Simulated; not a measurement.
Consider the formal exchange of groups at the Al–N bond: `C[CH]([SiH3])[AlH][NH2]` + `[AlH3]` → `C[CH]([SiH3])[AlH][AlH2]` + NH₃.

Computed with an electronic-structure code on PBE0-D4/def2-TZVP structures; ΔE is electronic, products minus reactants. CBS: MP2 limit from def2 TZ/QZ plus the TZ coupled-cluster correction, frozen cores. This one scheme is used for every species. DFT in def2-TZVPP. One conformer a species, not always the lowest.

| species | B2PLYP energy (Eh) |
| --- | --- |
| `C[CH]([SiH3])[AlH][NH2]` | -668.64701 |
| `[AlH3]` | -244.08016 |
| `C[CH]([SiH3])[AlH][AlH2]` | -856.15173 |
| NH₃ | -56.53655 |

**Question.** Work out ΔE.

**Answer.** ΔE = (-856.15173) + (-56.53655) − (-668.64701) − (-244.08016) = 0.03889 Eh = +24.4 kcal/mol. CCSD(T)/CBS gives +22.6 kcal/mol.

Largest T1 diagnostic among the species: 0.011.

Wall times of runs on species here: CCSD(T)/def2-TZVPP single point (4 runs), 0.85 s to 16 min each. They ran on 2 to 4 threads of AMD EPYC 7R13 or Arm Neoverse V2 (where recorded). Some shared hosts; development build.
